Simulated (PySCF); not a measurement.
Members of one family of related compounds. Level of theory: TDDFT wB97X-D/def2-SVPD, vertical, gas phase, core orbitals frozen in the response in PySCF. Geometries: GFN2-xTB; one conformer of each isolated species. Triplets are in the Tamm–Dancoff approximation. 'Strongest' means the level of largest summed f among the lowest 8 singlets; it needn't be the same kind of state in each.

**Question.** Rank by computed lowest singlet excitation energy, highest first.
A. `CO[SiH2]NCC`
B. `CO[SiH2]NC1CC1`
C. `O(C)[SiH2]NCC=C`
D. `CO[SiH2]NC(C)=O`

**Answer.** B (6.69 eV), A (6.42 eV), C (6.12 eV), D (5.84 eV).

| SMILES | S1 (eV) | f (strongest) | HOMO (eV) | T1 (eV) | α (au) | strongest (eV) | S1 mainly |
| --- | --- | --- | --- | --- | --- | --- | --- |
| CO[SiH2]NC1CC1 | 6.69 | 0.03 | -8.78 | 6.46 | 81.9 | 7.59 | H→L+1 (80%) |
| CCN[SiH2]OC | 6.42 | 0.05 | -8.66 | 6.23 | 74.9 | 8.08 | H→L+1 (46%) |
| C=CCN[SiH2]OC | 6.12 | 0.39 | -8.59 | 4.66 | 86.6 | 7.64 | H→L (72%) |
| CO[SiH2]NC(C)=O | 5.84 | 0.16 | -9.52 | 5.40 | 75.5 | 8.06 | H→L+2 (95%) |

H and L stand for HOMO and LUMO.

Mean S1 by what the SMILES shows (count): single bonds only 6.55 eV (2); a double or triple bond but no aromatic ring 5.98 eV (2).

Without π bonds the low states are Rydberg-like; a valence basis with one diffuse set may place them up to an eV too high.

Timing: 4 timed runs behind this (TDDFT wB97X-D/def2-SVPD; inputs of 16 to 18 atoms) needed 89 s to 1.7 min of wall time each, on one thread of Arm Neoverse N1. The hosts were shared, so the times are rough.
